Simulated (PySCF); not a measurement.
Geometry (Å), atoms numbered from 1 in this order:
```xyz
17

Zr   -0.0048    0.0000   -0.0003
C     0.1206   -0.0772    2.2099
H    -0.4722    0.7306    2.6774
H     1.1658    0.0339    2.5534
H    -0.2586   -1.0393    2.6012
C     2.0417    0.0088   -0.8458
H     2.2022   -0.8562   -1.5160
H     2.8074   -0.0414   -0.0495
H     2.2341    0.9250   -1.4344
C    -1.0689    1.8441   -0.6145
H    -0.4068    2.5212   -1.1859
H    -1.4357    2.4055    0.2652
H    -1.9442    1.6215   -1.2526
C    -1.1017   -1.7781   -0.7369
H    -1.4301   -2.4220    0.1000
H    -0.4738   -2.3946   -1.4065
H    -2.0037   -1.4824   -1.3043
```

Geometry: PBE0-D3(BJ)/def2-SVP; GIAO absolute shieldings from PySCF 2.14.0 with density-fitted response routines, gas phase, scalar relativity only through the core potential, averaged over equivalent atoms.

At KT2/pcSseg-1 (def2-TZVP on Zr) (168 basis functions, 47 s wall time on 1 thread of an Intel Xeon, shared host):
```csv
atoms,σ (ppm)
C2/C6/C10/C14,137.8
H3/H4/H5/H7/H8/H9/H11/H12/H13/H15/H16/H17,29.94
```

What do these become at PBE0/pcSseg-1 (def2-TZVP on Zr)?

## Answers


| atoms | σ at PBE0/pcSseg-1 (def2-TZVP on Zr) | change |
| --- | --- | --- |
| C2/C6/C10/C14 | 140.7 | +2.9 |
| H3/H4/H5/H7/H8/H9/H11/H12/H13/H15/H16/H17 | 30.27 | +0.33 |

The largest change is at C2/C6/C10/C14 (carbon bonded to Zr, 3 H). Cost: 168 basis functions, 82 s wall time on 1 thread of an Intel Xeon, shared host.

Zr is described by an effective core potential, so it has no shielding of its own here; spin–orbit effects on the atoms bonded to it, which can be large, are absent, and the values of these neighbours are rough.
